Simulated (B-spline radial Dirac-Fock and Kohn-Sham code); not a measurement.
# Auger decay of the N2 hole in Cm³⁺

System: the Cm³⁺ ion in the configuration 1s2 2s2 2p6 3s2 3p6 3d10 4s2 4p6 4d10 4f14 5s2 5p6 5d10 5f7 6s2 6p6, inside a Watson sphere of charge -3 and radius 2.2 Å (a model of the Madelung potential; inside it an electron's potential energy is raised by 19.6 eV).

These are calculated numbers from a B-spline atomic structure program; the model is one-electron (LDA, Dirac) transition rates at Dirac-Fock energies. Kinetic energies are configuration averages from the vacuum level; the two-hole energies are estimated from single-hole states.

| transition | kinetic energy (eV) | width (meV) | share (%) |
| --- | --- | --- | --- |
| N2-N3O3 | 15.33 | 418 | 3.4 |
| N2-N4N6 | 44.84 | 706 | 5.7 |
| N2-N4N7 | 55.28 | 2110 | 17.0 |
| N2-N5N6 | 95.43 | 812 | 6.6 |
| N2-N5N7 | 112.1 | 231 | 1.9 |
| N2-N3O4 | 129.0 | 254 | 2.1 |
| N2-N3O5 | 140.5 | 370 | 3.0 |
| N2-N4O1 | 153.9 | 737 | 6.0 |
| N2-N4O2 | 229.9 | 608 | 4.9 |
| N2-N5O2 | 283.0 | 496 | 4.0 |
| N2-N4O3 | 303.9 | 695 | 5.6 |
| N2-N4O4 | 418.7 | 375 | 3.0 |
| N2-N4O5 | 429.5 | 531 | 4.3 |
| N2-N6O2 | 665.7 | 417 | 3.4 |
| N2-N7O2 | 679.4 | 634 | 5.1 |
| N2-N7O4 | 868.1 | 283 | 2.3 |

Coster-Kronig rates are the weakest part of this model and often come out 1.5 to 2.5 times too large. Super-Coster-Kronig decay this fast strains the one-particle picture, and such widths tend to come out too large. The listed channels hold 78 % of the non-radiative rate. Summed by principal shells, of 12.4 eV in all: NNO 56.2 %, NNN 33.2 %, NNP 6.0 %, NOO 3.8 %, NOP 0.7 %.
